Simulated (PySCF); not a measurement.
Calculation: TPSSh-D3(BJ)/def2-TZVP // TPSS-D3(BJ)/def2-SVP run with PySCF 2.14.0. Isolated molecules, 0 K electronic values unless said otherwise. 

Reference species: [Os(Cl)4]- (charge -1, multiplicity 2).

```json
{
 "coordination_number": "4",
 "spin population on the central atom (Mulliken)": "0.91",
 "charge on the central atom (Mulliken)": "0.75 e"
}
```

Changed species: [Zr(Cl)4]- (M = Zr, multiplicity 2; the reference has M = Os, multiplicity 2).

Question: What does the change do to the coordination number, spin population on the central atom (Mulliken) and charge on the central atom (Mulliken)?

Answer: the coordination number is nearly the same; the spin population on the central atom (Mulliken) goes up by 0.11, to 1.02; the charge on the central atom (Mulliken) increases by 0.29 e, to 1.04 e.
